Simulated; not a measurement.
Results of a calculation; reference values are marked as such.
How relativity changes the ionisation of neutral lawrencium ([Rn] 5f14 7s2 7p1) to Lr+ ([Rn] 5f14 7s2). Spin-unpolarised spherical Kohn-Sham, PBE, point nucleus unless stated (finite: rms radius 5.9465 fm), a radial shooting solver on a logarithmic mesh with Libxc functionals. A level marked "c x" has the speed of light scaled by that factor and shares open shells by 2j + 1; other Dirac levels either fill j = l - 1/2 first or share by 2j + 1.

level,E(Lr) (hartree),E(Lr+) (hartree),IE (eV),HOMO,<r> HOMO (bohr)
non-rel.,-33562.9243,-33562.7651,4.332,7p,5.085
scalar-rel.,-37549.2144,-37549.0725,3.862,7p,5.221
"scalar-rel., finite nucleus",-37491.9795,-37491.8372,3.873,7p,5.212
"Dirac, 2j+1 shares",-37785.4750,-37785.3277,4.007,7p3/2,5.545
"Dirac, low j first",-37785.5006,-37785.3277,4.704,7p1/2,4.492
"Dirac, 2j+1 shares, finite nucleus",-37726.4660,-37726.3184,4.017,7p3/2,5.535
"Dirac, c x 1.25",-35892.1601,-35892.0082,4.135,7p3/2,5.298
"Dirac, c x 5",-33684.1537,-33683.9949,4.321,7p3/2,5.094

NIST Atomic Spectra Database: 4.96 eV (measured). The relativistic part of the total energy of Lr is -4164 hartree (Dirac, 2j+1 shares, finite nucleus), 12 % of the non-relativistic value. Spin polarisation and multiplet splitting of open shells are left out at every level.

Beside tabulated values, note that relativity, absent from the non-relativistic runs, is large for the heavy elements, and spin-unpolarised runs miss the spin-polarisation part of the exchange energy of open shells, and scalar-relativistic runs lack spin-orbit coupling.

Run times: 16 timed runs behind this needed 0.17 to 0.29 s of wall time each (median 0.24 s), on one thread (processor not recorded).
